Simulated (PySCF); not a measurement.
C₂H₉BS, singlet, geometry from GFN2-xTB. Base run: PySCF with M062X/6-31G*.

The PySCF input:
```python
from pyscf import gto, scf, dft, solvent

mol = gto.Mole()
mol.atom = '''
    B     0.74876336    0.37080981   -0.20518023
    H     1.70884926   -0.24377183   -0.52030380
    C     0.80843910    1.11867143    1.21087965
    H     1.53244600    1.93048857    1.16183246
    H     1.12942402    0.46681741    2.02271045
    H    -0.14164119    1.56529380    1.50544390
    C    -0.03163579    1.13545533   -1.38140737
    H     0.56128551    1.99329240   -1.69488023
    H    -1.00331780    1.52807147   -1.07806736
    H    -0.18624471    0.52787035   -2.27448840
    S    -0.58996990   -1.31731841    0.22296149
    H    -1.65781279   -0.54197650    0.41382356
    H    -0.90810663   -1.52780070   -1.05438700
'''
mol.basis = '6-31g*'
mol.verbose = 4
mol.build()

mf = dft.RKS(mol)
mf.xc = 'm062x'
mf.kernel()
mf.analyze()
```

Base: dipole (D) 2.84; HOMO-LUMO gap (eV) 10.16.

A changed run: ΔE vs base (kcal/mol) -1.94; dipole (D) 3.15; HOMO-LUMO gap (eV) 10.40.

Question: What was changed between the two runs?
A) model = COSMO; solvent = water
B) model = IEF-PCM; solvent = water; vdw_scale = 1.0
C) model = IEF-PCM; solvent = n-hexane
D) model = IEF-PCM; solvent = dimethylsulfoxide
E) model = IEF-PCM; solvent = water; lebedev_order = 41

Answer: C, model = IEF-PCM; solvent = n-hexane

The base is the gas phase, so ΔE is the electrostatic part of solvation at a fixed geometry, without cavity and dispersion terms.
